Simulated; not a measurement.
Input (B3LYP/def2-TZVPD):

Input:
```yaml
crystal:
  periodic: [false, false, false]
  atoms:
    - {symbol: Bi, position_ang: [0.00044982, -0.00166659, 0.25383416]}
    - {symbol: F, position_ang: [-1.37167859, -1.02994141, -0.78467261]}
    - {symbol: F, position_ang: [-0.21263127, 1.70933239, -0.76874137]}
    - {symbol: F, position_ang: [1.58016150, -0.66402128, -0.78750108]}
basis:
  gaussian:
    orbitals: def2-TZVPD
hamiltonian:
  xc: {name: B3LYP}
magnetization: {spin_polarized: true, initial_magnetization: 2}
```

End of the output:

```
WARN dft: RAYON_NUM_THREADS=1 ignored (pool sized by the plan → 1); use --threads N
Functional definition: B3LYP
integrals: 0.08 GiB planned
1028 factors; their error is unknown
mean field: 1.04 GiB planned
mean field evaluation 1: about -13986.9987 eV, gradient 4.4e1 eV
mean field evaluation 2: about -13956.7102 eV, gradient 1.1e2 eV
mean field evaluation 4: about -13992.5879 eV, gradient 1.6e1 eV
mean field evaluation 8: about -13993.4108 eV, gradient 2.9e-1 eV
mean field evaluation 16: about -13993.5055 eV, gradient 1.2e-2 eV
mean field evaluation 32: about -13993.5055 eV, gradient 2.3e-5 eV
mean field evaluation 64: about -13993.5055 eV, gradient 5.4e-4 eV
mean field evaluation 96: about -13993.4351 eV, gradient 3.2e0 eV
mean field evaluation 128: about -13993.4271 eV, gradient 3.2e0 eV
mean field -13993.50551640 eV, -514.2518425889 hartree, gradient 7.7e-7 eV, S^2 2.007070; 9 other end points of the search recorded, 0 dependent functions left out
reference -13993.50577362 eV, -514.2518520415 hartree; 26, 24 occupied and 150, 152 virtual orbitals, 1028 factors
Total energy: -13993.50577362 eV, -514.2518520415 hartree
```
